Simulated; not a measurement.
Reactions of C₃H₃LiO₂, SMILES `[Li-]1[O]C=CC=[O+]1`.

Gas-phase electronic energies from the program, PBE0-D4/def2-TZVP geometries. CBS: MP2 limit from def2 TZ/QZ plus the TZ coupled-cluster correction, frozen cores. This one scheme is used for every species. Double bonds are as drawn, so ΔE can hold a change between cis and trans. Elements past krypton have def2 core potentials. For I, Li outer-core shells are correlated without core-valence functions, which leaves a few kJ/mol of doubt a bond. Each species was taken in one conformer, which may not be the lowest.

(1) Order these by ΔE at CCSD(T)/CBS, lowest first. (Estimate.)
A. `[Li-]1[O]C=CC=[O+]1` + CH₃NH₂ → `CN/C=C/C=O` + `[Li][OH]`
B. `[Li-]1[O]C=CC=[O+]1` + H₂ → `[LiH]` + `O=C/C=C\O`
C. `[Li-]1[O]C=CC=[O+]1` + HI → `[Li][I]` + `O=C/C=C\O`

Largest T1 diagnostic: 0.018, for `O=C/C=C\O`.

Answers

(1) C (+29.6 kJ/mol), A (+139.8 kJ/mol), B (+284.2 kJ/mol).

Wall times of runs on species here: PBE0-D4/def2-TZVP vibrational analysis (9 runs), 0.15 s to 3.9 min each. They ran on 2 to 4 threads of AMD EPYC 7R13 or Arm Neoverse V1 (where recorded). Some shared hosts; development build.
